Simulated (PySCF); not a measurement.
## Vertical excitation energies

Mo(py)(CO)5, C10H5MoNO5 (singlet state).
Geometry (PBE0-D3(BJ)/def2-SVP, Å), atoms numbered from 1 in this order:
```
atom  x, y, z in Å
Mo1   -0.017    0.001   -1.685
N2    -0.004   -0.005    0.600
C3     0.780   -0.850    1.285
C4     0.821   -0.886    2.674
C5     0.015   -0.010    3.395
C6    -0.801    0.869    2.688
C7    -0.779    0.838    1.299
H8     1.400   -1.524    0.691
H9     1.480   -1.597    3.174
H10    0.022   -0.012    4.487
H11   -1.454    1.578    3.200
H12   -1.407    1.514    0.716
C13   -0.030    0.003   -3.665
O14   -0.037    0.005   -4.816
C15    2.024    0.024   -1.733
O16    3.168    0.039   -1.795
C17   -2.059   -0.015   -1.700
O18   -3.204   -0.019   -1.746
C19   -0.027    2.042   -1.728
O20   -0.041    3.186   -1.792
C21   -0.011   -2.040   -1.724
O22   -0.004   -3.185   -1.783
```

Method: PySCF, TDDFT CAM-B3LYP/def2-SVPD, vertical, gas phase, core orbitals frozen in the response, def2 core potentials past Kr. Spin–orbit coupling is left out.

| state | E (eV) | E (hartree) | f | main configurations (H = HOMO, L = LUMO) |
| --- | --- | --- | --- | --- |
| S1 | 3.23 | 0.1188 | 0.016 | H→L+1 (86%), H-2→L+4 (11%) |
| S2 | 3.29 | 0.1210 | 0.015 | H-1→L+1 (86%), H-2→L+3 (12%) |
| S3 | 3.34 | 0.1226 | 0.0008 | H-2→L+1 (90%) |
| S4 | 3.52 | 0.1293 | 0.0001 | H-1→L+4 (39%), H→L+3 (35%), H-1→L (24%) |
| S5 | 3.60 | 0.1321 | 0.025 | H→L+4 (42%), H→L (27%), H-1→L+3 (22%) |
| S6 | 3.74 | 0.1373 | 0.0000 | H→L+3 (52%), H-1→L (43%) |
| S7 | 3.85 | 0.1415 | 0.084 | H-1→L+3 (58%), H→L (38%) |
| S8 | 3.97 | 0.1458 | 0.030 | H→L+4 (50%), H→L (31%), H-1→L+3 (15%) |
| S9 | 3.97 | 0.1461 | 0.0002 | H→L+2 (55%), H→L+5 (24%), H-2→L+3 (17%) |
| S10 | 4.01 | 0.1473 | 0.0010 | H-1→L+2 (35%), H-1→L+5 (23%), H-2→L (22%) |

Triplets (Tamm–Dancoff): T1 2.79 eV, H→L+1 (93%); T2 2.84 eV, H-1→L+1 (92%); T3 3.19 eV, H-2→L+1 (84%); T4 3.35 eV, H→L (61%), H→L+4 (18%), H-2→L+1 (11%).

The lowest singlet lies at 3.23 eV (384 nm, visible) and is weak; its leading configuration is HOMO→LUMO+1 (86%). The strongest level in the table is S7 at 3.85 eV (322 nm, f = 0.084). S8/S9 lie within about 0.01 eV of each other. For S1 the Löwdin share of molybdenum is 52% in HOMO and at most 11% in LUMO+1. Orbital energies (eV): HOMO-3 -9.95, HOMO-2 -7.64, HOMO-1 -7.31, HOMO -7.20, LUMO -1.05, LUMO+1 -0.71, LUMO+2 -0.54. Weighted by f, the mean energy of these states is 3.73 eV. The listed states span 0.78 eV, and the widest gap between neighbours is 0.18 eV (S3 to S4). S1 lies in the visible range (380 to 750 nm), at 384 nm, f = 0.016; light of that wavelength is violet, and its complementary colour is yellow-green; a Tamm–Dancoff triplet lies at 445 nm, without intensity as long as spin–orbit coupling is left out. The window holds the lowest 10 singlets.

Cost: the TDDFT CAM-B3LYP/def2-SVPD run behind this (22 atoms in its input) took 4 min (wall time) on 2 threads of Intel Xeon Platinum 8488C, with a peak memory of 4.1 GiB. The host was shared, so the time is rough.
